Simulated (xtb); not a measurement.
Cl3Te, charge +1, triplet, geometry from GFN2-xTB of the parent state (a higher spin typed on purpose: for a closed-shell molecule this is an excited state); GFN2-xTB in xtb.

Input for xtb:
```
$ xtb mol.xyz --gfn 2 --chrg 1 --uhf 2 --json

# file mol.xyz
4

Te     0.08225096     0.43564390     0.27167275
Cl     1.90482649    -0.61409172    -0.60663619
Cl    -0.91590711    -1.30425174     1.35407593
Cl    -1.24051054     0.58578566    -1.57843873
```

Question: Predict the main parts of the log of this xtb run.

Answer: 
```
   ID    Z sym.   atoms
    1   52 Te     1
    2   17 Cl     2-4

           -------------------------------------------------
          |                Calculation Setup                |
           -------------------------------------------------

           -------------------------------------------------
          |                 G F N 2 - x T B                 |
           -------------------------------------------------

          ...................................................
          :                      SETUP                      :
          :.................................................:
          :  # basis functions                  40          :
          :  # atomic orbitals                  36          :
          :  # shells                           12          :
          :  # electrons                        26          :
          :  max. iterations                   250          :
          :  Hamiltonian                  GFN2-xTB          :
          :  restarted?                      false          :
          :  GBSA solvation                  false          :
          :  PC potential                    false          :
          :  electronic temp.          300.0000000     K    :
          :  accuracy                    1.0000000          :
          :  -> integral cutoff          0.2500000E+02      :
          :  -> integral neglect         0.1000000E-07      :
          :  -> SCF convergence          0.1000000E-05 Eh   :
          :  -> wf. convergence          0.1000000E-03 e    :
          :  Broyden damping             0.4000000          :
          :  net charge                          1          :
          :  unpaired electrons                  2          :
          ...................................................

 iter      E             dE          RMSdq      gap      omega  full diag
   1    -12.1708060 -0.121708E+02  0.213E+01    0.00       0.0  T
   2     -7.9989272  0.417188E+01  0.280E+01    0.00       1.0  T
   3    -15.8008234 -0.780190E+01  0.100E+01    0.00       1.0  T
   4    -16.1189788 -0.318155E+00  0.719E+00    0.00       1.0  T
   5    -16.1338953 -0.149165E-01  0.487E+00    0.00       1.0  T
   6    -16.1924933 -0.585980E-01  0.132E+00    0.00       1.0  T
   7    -16.1924664  0.269344E-04  0.129E+00    0.00       1.0  T
   8    -16.1959087 -0.344232E-02  0.167E-01    0.00       1.0  T
   9    -16.1958970  0.117576E-04  0.187E-01    0.00       1.0  T
  10    -16.1959609 -0.639804E-04  0.948E-02    0.00       1.0  T
  11    -16.1959704 -0.943360E-05  0.180E-02    0.00       2.8  T
  12    -16.1959648  0.555687E-05  0.397E-02    0.00       1.3  T
  13    -16.1959713 -0.646275E-05  0.834E-03    0.00       6.0  T
  14    -16.1959712  0.727357E-07  0.792E-03    0.00       6.3  T
  15    -16.1959715 -0.250941E-06  0.164E-03    0.00      30.4  T
  16    -16.1959715 -0.152970E-07  0.106E-03    0.00      47.4  T
  17    -16.1959715 -0.312510E-08  0.359E-04    0.00     139.2  T
  18    -16.1959715  0.261657E-09  0.345E-04    0.00     144.8  T

   *** convergence criteria satisfied after 18 iterations ***

 transition dipole moment (au) for excitation:          13          14
     X       Y       Z
  -1.1950   0.0272   0.3182  total (au/Debye):    1.237   3.144
 dE (eV)             :    4.847
 oscillator strength :  0.25695E+00

         :::::::::::::::::::::::::::::::::::::::::::::::::::::
         ::                     SUMMARY                     ::
         :::::::::::::::::::::::::::::::::::::::::::::::::::::
         :: total energy             -16.188174470504 Eh    ::
         :: gradient norm              0.107298719882 Eh/a0 ::
         :: HOMO-LUMO gap              0.000002668292 eV    ::
         ::.................................................::
         :: SCC energy               -16.195970214468 Eh    ::
         :: -> isotropic ES            0.109145211324 Eh    ::
         :: -> anisotropic ES          0.000105020952 Eh    ::
[...]
         3        2.0000           -1.2689092             -34.5288
         4        2.0000           -1.0689645             -29.0880
         5        2.0000           -0.7479581             -20.3530
         6        2.0000           -0.7479580             -20.3530
         7        2.0000           -0.7242764             -19.7086
         8        2.0000           -0.6814850             -18.5442
         9        2.0000           -0.6814850             -18.5442
        10        1.9934           -0.6682743             -18.1847
        11        1.9934           -0.6682742             -18.1847
        12        1.9727           -0.6669034             -18.1474
        13        1.0404           -0.6604984             -17.9731
        14        0.5000           -0.4823738             -13.1261 (HOMO)
        15        0.5000           -0.4823737             -13.1261 (LUMO)
        16                         -0.4452663             -12.1163
        17                         -0.2224160              -6.0522
        18                         -0.2224160              -6.0522
        19                         -0.2214542              -6.0261
        20                         -0.2214542              -6.0261
        21                         -0.2208107              -6.0086
        22                         -0.2186066              -5.9486
        23                         -0.2185475              -5.9470
        24                         -0.2185474              -5.9470
        25                         -0.2183972              -5.9429
       ...                                ...                  ...
        36                          0.6754464              18.3798
      -------------------------------------------------------------
                  HL-Gap            0.0000001 Eh            0.0000 eV
             Fermi-level           -0.5729406 Eh          -15.5905 eV

     #   Z          covCN         q      C6AA      α(0)
     1  52 Te       2.481     0.256   401.575    37.037
     2  17 Cl       0.827     0.248    91.991    14.673
     3  17 Cl       0.827     0.248    91.991    14.673
     4  17 Cl       0.827     0.248    91.991    14.673

 Mol. C6AA /au·bohr⁶  :       2367.359106
 Mol. C8AA /au·bohr⁸  :     149357.754892
 Mol. α(0) /au        :         81.054334

Wiberg/Mayer (AO) data.
largest (>0.10) Wiberg bond orders for each atom

 ---------------------------------------------------------------------------
     #   Z sym  total        # sym  WBO       # sym  WBO       # sym  WBO
 ---------------------------------------------------------------------------
     1  52 Te   3.526 --     4 Cl   1.175     3 Cl   1.175     2 Cl   1.175
     2  17 Cl   1.537 --     1 Te   1.175     4 Cl   0.181     3 Cl   0.181
     3  17 Cl   1.537 --     1 Te   1.175     4 Cl   0.181     2 Cl   0.181
     4  17 Cl   1.537 --     1 Te   1.175     3 Cl   0.181     2 Cl   0.181
 ---------------------------------------------------------------------------

Topologies differ in total number of bonds
Writing topology from bond orders to xtbtopo.mol

molecular dipole:
                 x           y           z       tot (Debye)
 q only:       -0.078      -0.414      -0.258
   full:       -0.042      -0.224      -0.139       0.678
molecular quadrupole (traceless):
                xx          xy          yy          xz          yz          zz
 q only:        2.055      -0.883      -2.457      -0.551      -2.918       0.402
  q+dip:        2.376      -1.021      -2.841      -0.637      -3.374       0.465
   full:        1.311      -0.564      -1.568      -0.351      -1.862       0.257

           -------------------------------------------------
          | TOTAL ENERGY              -16.188174470504 Eh   |
          | GRADIENT NORM               0.107298719882 Eh/α |
          | HOMO-LUMO GAP               0.000002668292 eV   |
           -------------------------------------------------

normal termination of xtb
```
